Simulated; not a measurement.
Neutral oganesson inside a hard spherical wall (all orbitals vanish at R), configuration held at [Rn] 5f14 6d10 7s2 7p6 and not refilled when levels cross. Calculated with a radial shooting solver on a logarithmic mesh with Libxc functionals: scalar-relativistic Kohn-Sham, LDA (Slater exchange, Perdew-Wang correlation), spin-polarised, spherical densities, point nucleus. Eigenvalues in eV for spin up, with the zero of energy where the potential of the charges vanishes at infinity; a dash marks a level that is unbound or too diffuse for the functional's potential to be trusted. A positive occupied level is held by the wall or, in an anion where self-interaction has pushed it up, behind a barrier. The pressure on the wall is -dE/dV.

R (bohr)  E (hartree)  kinetic (hartree)    e(6p)    e(6d)    e(7s)   e(7p)  e(7d, empty)  e(6f, empty)  pressure (GPa)
free      -54465.2360          79085.064  -112.00  -36.131  -28.877  -7.288             -             -               0
20        -54465.2360          79085.069  -112.00  -36.131  -28.877  -7.288         0.766         1.554        < 0.0001
12        -54465.2360          79085.068  -112.00  -36.131  -28.876  -7.287         1.280         3.534        0.000160
10        -54465.2359          79085.067  -111.99  -36.121  -28.867  -7.280         1.652         4.596         0.00433
8         -54465.2337          79085.088  -111.88  -36.013  -28.766  -7.190         2.518         6.239           0.122
7         -54465.2262          79085.159  -111.62  -35.760  -28.531  -6.977         3.476         7.468           0.669
6         -54465.1949          79085.372  -110.87  -35.038  -27.873  -6.348         5.370         9.299            3.81
5         -54465.0628          79086.153  -108.89  -33.140  -26.177  -4.534         9.572        12.538            23.5
4         -54464.4655          79089.206  -103.83  -28.404  -21.960   0.934        20.332        19.434             174
3.5       -54463.5186          79093.728  -98.639  -23.658  -17.508   7.559        32.204        26.182             544
3         -54461.1217          79104.758  -89.404  -15.237   -8.768  21.298        54.915        38.146            1970

Time and hardware: 11 timed runs behind this took 0.46 to 0.8 s of wall time each (median 0.71 s), on one thread (processor not recorded).
